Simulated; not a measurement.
Reactions of `C[Si](Cl)(Cl)Cl`.

Program: an electronic-structure code. Geometries: PBE0-D4/def2-TZVP. ΔE: electronic, gas phase. CCSD(T)/CBS is the MP2 limit (def2-TZVPP, def2-QZVPP) plus CCSD(T) − MP2 in def2-TZVPP, frozen cores. This one scheme is used for every species. Functionals use def2-TZVPP. No spin–orbit coupling; open shells (•) take unrestricted orbitals. def2 core potentials past Kr. For Cd, Se outer-core shells are correlated without core-valence functions, which leaves a few kJ/mol of doubt a bond. Scalar relativity is left out up to krypton. Each species was taken in one conformer, which may not be the lowest.

```json
{"reaction": "`C[Si](Cl)(Cl)Cl` + `[SiH3]`• → `[CH2][Si](Cl)(Cl)Cl`• + SiH₄", "HF/CBS(def2) (kcal/mol)": "6.3", "ωB97X-V (kcal/mol)": "12.5"}
{"reaction": "`C[Si](Cl)(Cl)Cl` + CH₃NH₂ → `CN[Si](Cl)(Cl)Cl` + CH₄", "HF/CBS(def2) (kcal/mol)": "-15.7", "ωB97X-V (kcal/mol)": "-15.1"}
{"reaction": "`C[Si](Cl)(Cl)Cl` + `CCCCC(C)C` → `Cl[SiH](Cl)Cl` + `CC(C)CCC(C)C`", "HF/CBS(def2) (kcal/mol)": "13.6", "ωB97X-V (kcal/mol)": "13.3"}
{"reaction": "`C[Si](Cl)(Cl)Cl` + `CB(N)O[SiH3]` → `C[Si](N)(Cl)Cl` + `CB(Cl)O[SiH3]`", "HF/CBS(def2) (kcal/mol)": "10.7", "ωB97X-V (kcal/mol)": "11.0"}
{"reaction": "`C[Si](Cl)(Cl)Cl` + HCl → `Cl[Si](Cl)(Cl)Cl` + CH₄", "HF/CBS(def2) (kcal/mol)": "-19.2", "ωB97X-V (kcal/mol)": "-18.5"}
{"reaction": "`C[Si](Cl)(Cl)Cl` + `[SH][Cd][Cl]` → `C[S][Cd][Cl]` + `Cl[SiH](Cl)Cl`", "HF/CBS(def2) (kcal/mol)": "19.5", "ωB97X-V (kcal/mol)": "20.3"}
{"reaction": "`C[Si](Cl)(Cl)Cl` + `C#C` → `C#C[Si](C)(Cl)Cl` + HCl", "HF/CBS(def2) (kcal/mol)": "15.2", "ωB97X-V (kcal/mol)": "15.0"}
{"reaction": "`C[Si](Cl)(Cl)Cl` + H–F → `F[Si](Cl)(Cl)Cl` + CH₄", "HF/CBS(def2) (kcal/mol)": "-36.0", "ωB97X-V (kcal/mol)": "-31.0"}
{"reaction": "`C[Si](Cl)(Cl)Cl` + `CB(O)[SeH]` → `COB(C)[SeH]` + `Cl[SiH](Cl)Cl`", "HF/CBS(def2) (kcal/mol)": "22.5", "ωB97X-V (kcal/mol)": "24.4"}
{"reaction": "`C[Si](Cl)(Cl)Cl` + `C=C[O][AlH][OH]` → `C=CO[Si](Cl)(Cl)Cl` + `[CH3][AlH][OH]`", "HF/CBS(def2) (kcal/mol)": "14.6", "ωB97X-V (kcal/mol)": "13.0"}
```

Give the CCSD(T)/CBS values in the same order. (Estimate.)

The program gave: 13.2, -15.2, 13.0, 11.0, -18.5, 20.3, 14.4, -29.8, 25.1, 12.9 kcal/mol.

Largest T1 diagnostic: 0.015, for `[SiH3]`•.

Wall-clock times of runs on species here (2 to 26 atoms): PBE0-D4/def2-TZVPP single point (26 runs), 0.15 to 9.5 s each on 2 to 8 threads, plus one NVIDIA H100 GPU for 3 of the runs; CCSD(T)/def2-QZVPP single point (8 runs), 0.75 to 19 s each on 2 threads, plus one NVIDIA H100 GPU for 2 of the runs; PBE0-D4/def2-TZVP relaxation (26 runs), 0.65 to 94 s each on 2 to 8 threads, plus one NVIDIA H100 GPU for 3 of the runs; PBE0-D4/def2-TZVP vibrational analysis (21 runs), 1.2 s to 3.4 min each on 2 to 8 threads. They ran on various AMD EPYC, Arm Neoverse and Intel Xeon processors (where recorded). Some hosts and some GPUs were shared, and the program was a development build.
